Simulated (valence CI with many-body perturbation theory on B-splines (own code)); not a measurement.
# Energy levels of Cm22+

Computed by relativistic CI+MBPT: six valence electrons over a frozen Dirac-Fock core [Xe] 4f14, a basis of 7 s, 7 p, 8 d, 6 f, 4 g, 1 h functions for each j, with the one-electron correlation potential Σ1, the two-electron term Σ2, the three-electron term Σ3, Breit, model QED; selected CI, second order for the rest, scaled by the run's own slope (own B-spline code, finite nucleus).

No measured spectrum was set against this ion. As an estimate, terms of the open shell hold to 2 to 4 % of their energy, and close levels can change places. Not all symmetries were solved, so the list stops early. Among the levels kept, up to 560 cm⁻¹ of a level comes from second order outside the variational space, and about a tenth of that is noise between levels of different J, which matters for small intervals. Only levels of the ground parity were solved; by the run's estimate the other parity begins above the list, which can be wrong where configurations are misplaced.

Levels 1 to 6 of 6, with energies above the lowest level, (5d3/2^4 5d5/2^2) J=4. "Leading %" is the weight of the configuration and term that name the level; weights of strongly mixed levels are sums over their largest components and can fall short. In the jj column 3d3/2^4 stands for four electrons in 3d with j = 3/2.

| No. | Configuration | Term | J | E (cm⁻¹) | Leading % | Second component | g | Leading jj |
| --- | --- | --- | --- | --- | --- | --- | --- | --- |
| 1 | 5d6 | 3F | 4 | 0.0 | 39 | 33 % 5d6 5D | 1.261 | 5d3/2^4 5d5/2^2 (96 %) |
| 2 | 5d6 | 3P | 2 | 13229 | 39 | 21 % 5d6 3D | 1.279 | 5d3/2^4 5d5/2^2 (96 %) |
| 3 | 5d6 | 3P | 0 | 44917 | 52 | 29 % 5d6 1S |  | 5d3/2^4 5d5/2^2 (90 %) |
| 4 | 5d6 | 5D | 3 | 92391 | 65 | 22 % 5d6 3F | 1.367 | 5d3/2^3 5d5/2^3 (96 %) |
| 5 | 5d6 | 5D | 4 | 96882 | 43 | 23 % 5d6 3H | 1.178 | 5d3/2^3 5d5/2^3 (95 %) |
| 6 | 5d6 | 5D | 1 | 101250 | 49 | 30 % 5d6 3P | 1.294 | 5d3/2^3 5d5/2^3 (96 %) |

The ionisation energy to 5d5 4P_5/2 of the next ion comes out as 581.82 eV (NIST: 580 ± 4 eV (theoretical)). All 6 levels together are meant to be complete up to 112590 cm⁻¹.

Run time: the run behind this took 38 min of wall time on one thread of Intel Xeon at 2.3 GHz. The host was shared with other jobs.
